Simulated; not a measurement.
## Which method gave which barrier?

Saddle point of CH₅ClF₂Si, closed shell (SiHClF₂ ([F][SiH]([F])[Cl]) + CH₄ → CH₄F₂Si ([CH3][SiH]([F])[F]) + HCl; bonds formed: Si1–C7, Cl2–H6; bonds broken: Si1–Cl2, H6–C7), PBE0-D4/def2-TZVP structure:

| atom | x (Å) | y (Å) | z (Å) |
| --- | --- | --- | --- |
| Si1 | -0.7160 | 0.3630 | -0.6000 |
| Cl2 | -0.0748 | 2.0705 | 1.0505 |
| F3 | -0.8637 | -0.8964 | -1.5911 |
| F4 | -2.1075 | 0.2733 | 0.1407 |
| H5 | -0.3543 | 1.4010 | -1.5601 |
| H6 | 0.4670 | 0.4930 | 0.7442 |
| C7 | 0.7536 | -0.7027 | 0.3941 |
| H8 | 1.3971 | -0.8903 | -0.4633 |
| H9 | 1.4004 | -0.5661 | 1.2706 |
| H10 | 0.0981 | -1.5451 | 0.6143 |

Program: an electronic-structure code. Basis: def2-TZVPP, with def2-QZVPP for the basis limit. Cores are frozen in the correlated methods. B3LYP uses VWN-RPA correlation. Extrapolation: Hartree–Fock as exp(−7.88 √X), correlation as X^−2.97. Four methods, as single points on the PBE0-D4 structures, gave these electronic barriers from the start structure: 45.37, 64.89, 66.79, 84.15 kcal/mol.

The methods were, in alphabetical order, B3LYP-D4, CCSD(T), HF, SPW92. Which gave which? (A judgement: the text doesn't fix the answer.)

By the calculation: SPW92 45.37; B3LYP-D4 64.89; CCSD(T) 66.79; HF 84.15 kcal/mol. For comparison, CCSD(T) at an estimated basis limit (MP2 extrapolated from triple and quadruple zeta, plus CCSD(T) − MP2 in triple zeta) gives 65.39 kcal/mol.

No T1 diagnostic of these runs exceeds 0.012.

Labels in which every atom is bracketed show which atoms are joined, not bond orders.

For scale, one of the runs: CCSD(T)/def2-TZVPP, 247 basis functions, launched by `dft run in.yaml --threads 8 --pin off --events-out ev --progress --plain --max-ram 19148MiB`. Time: 21 s of wall clock on 8 CPU threads of an Intel Xeon 6975P-C; the host was shared. Peak host memory: 5.7 GiB.
